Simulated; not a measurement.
Results of a calculation; reference values are marked as such.
Ds9+, configuration [Rn] 5f13 6d2 (not the ground configuration).

Level of theory: non-relativistic Kohn-Sham, PBE, spin-polarised, spherical densities, point nucleus; open shells are filled with parallel spins first (spin-orbit coupling, left out, can overturn this in heavy ions); relativity is left out, which matters for an element this heavy (a radial shooting solver on a logarithmic mesh with Libxc functionals).

Energy parts (eV):
total: -1066903.12
kinetic: 1066733.54
electron-nucleus: -2515689.96
Hartree: 397782.94
exchange-correlation: -15729.64

Orbitals (lengths in bohr, moments of r in powers of bohr; r(90%) holds 90 % of the orbital's charge):
orbital  occ.  eigenvalue (eV)      <r^2>  r(90%)
1s up       1        -145731.3  0.0002518  0.0244
1s down     1        -145731.3  0.0002517  0.0244
2s up       1        -26328.43   0.003815  0.0873
2s down     1        -26328.25   0.003815  0.0873
2p up       3        -25627.04   0.002788  0.0773
2p down     3        -25626.90   0.002788  0.0773
3s up       1        -7148.376    0.02237   0.204
3s down     1        -7147.957    0.02237   0.204
3p up       3        -6791.450    0.02023   0.196
3p down     3        -6791.061    0.02023   0.196
3d up       5        -6124.194    0.01506   0.175
3d down     5        -6123.852    0.01506   0.175
4s up       1        -2090.677    0.09451   0.411
4s down     1        -2090.450    0.09449   0.411
4p up       3        -1915.562    0.09319   0.411
4p down     3        -1915.322    0.09317   0.411
4d up       5        -1586.429    0.08867   0.408
4d down     5        -1586.147    0.08865   0.408
4f up       7        -1122.936    0.07584   0.389
4f down     7        -1122.563    0.07583   0.389
5s up       1        -602.2360     0.3602   0.796
5s down     1        -601.1462     0.3602   0.796
5p up       3        -526.1371     0.3794   0.821
5p down     3        -525.0434     0.3793   0.821
5d up       5        -388.0337     0.4276   0.883
5d down     5        -386.9204     0.4273   0.883
5f up       7        -212.0768     0.5689    1.05
5f down     6        -210.8726     0.5671    1.05
6s up       1        -196.3039      1.468    1.60
6s down     1        -194.3386      1.464    1.60
6p up       3        -169.7142      1.661    1.71
6p down     3        -167.6601      1.658    1.71
6d up       2        -125.3269      2.218    2.00
6d down     0        -123.2134      2.227    2.00

The highest occupied level is 6d up at -125.33 eV. Virial ratio -V/T = 2.00016. Summed over all electrons, <r^2> = 35.02 bohr^2, which gives a Langevin (diamagnetic) susceptibility term of -27.7 x 10^-6 cm^3/mol. The density falls to 0.001 e/bohr^3 at r = 2.72 bohr.

The calculation behind this needed 0.3 s of wall time on one thread (processor not recorded).
